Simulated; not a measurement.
Neutral copernicium, configuration [Hg] 5f14 6p5.75 6d10 7s2 6f0.25 (fractional occupations, a model configuration). Calculated with a radial shooting solver on a logarithmic mesh with Libxc functionals: non-relativistic Kohn-Sham, LDA (Slater exchange, Perdew-Wang correlation), spin-polarised, spherical densities, point nucleus; open shells are filled with parallel spins first (spin-orbit coupling, left out, can overturn this in heavy ions); relativity is left out, which matters for an element this heavy.

X-ray form factor f0, the Fourier transform of the density (f0(0) = 112):

| sin(theta)/lambda (1/angstrom) | f0 (electrons) |
|---|---|
| 0.05 | 110.237 |
| 0.1 | 106.315 |
| 0.15 | 101.158 |
| 0.2 | 95.621 |
| 0.25 | 90.139 |
| 0.3 | 84.924 |
| 0.4 | 75.650 |
| 0.5 | 67.951 |
| 0.6 | 61.503 |
| 0.8 | 51.109 |
| 1 | 43.184 |
| 1.25 | 36.137 |
| 1.5 | 31.160 |
| 2 | 23.413 |

Cost: the run behind this took 0.37 s on one thread (processor not recorded).
